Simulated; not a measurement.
The radium ion Ra75+, configuration [Ne] 3s2 3p1.

All-electron calculation, non-relativistic Kohn-Sham, LB94 model potential, spin-polarised, spherical densities, point nucleus; open shells are filled with parallel spins first (spin-orbit coupling, left out, can overturn this in heavy ions); relativity is left out, which matters for an element this heavy. Program: a radial shooting solver on a logarithmic mesh with Libxc functionals.

Energy parts (eV):
kinetic: 429678.73
electron-nucleus: -885557.43
Hartree: 30902.02
(The LB94 potential has no energy functional, so no total or exchange-correlation energy is given.)

Orbitals (lengths in bohr, moments of r in powers of bohr):
orbital  occ.  eigenvalue (eV)       <r^4>  <1/r>      <r>      <r^2>
1s down     1        -98681.17   3.896e-07  87.51  0.01717  0.0003936
1s up       1        -98681.08   3.897e-07  87.51  0.01717  0.0003936
2s down     1        -22322.78  0.00005743  20.98  0.07105   0.005899
2s up       1        -22322.38  0.00005740  20.99  0.07104   0.005896
2p up       3        -21878.08  0.00003538  20.99  0.05988   0.004321
2p down     3        -21875.37  0.00003542  20.98  0.05990   0.004324
3s up       1        -9437.611    0.001387  8.971   0.1654    0.03104
3s down     1        -9425.634    0.001386  8.981   0.1653    0.03102
3p up       1        -9274.920    0.001151  8.947   0.1552    0.02775
3p down     0        -9265.469    0.001149  8.961   0.1551    0.02771

The highest occupied level is 3p up at -9274.9 eV. The density falls to 0.001 e/bohr^3 at r = 0.47 bohr.

The run behind this took 0.14 s (wall time) on one thread (processor not recorded).
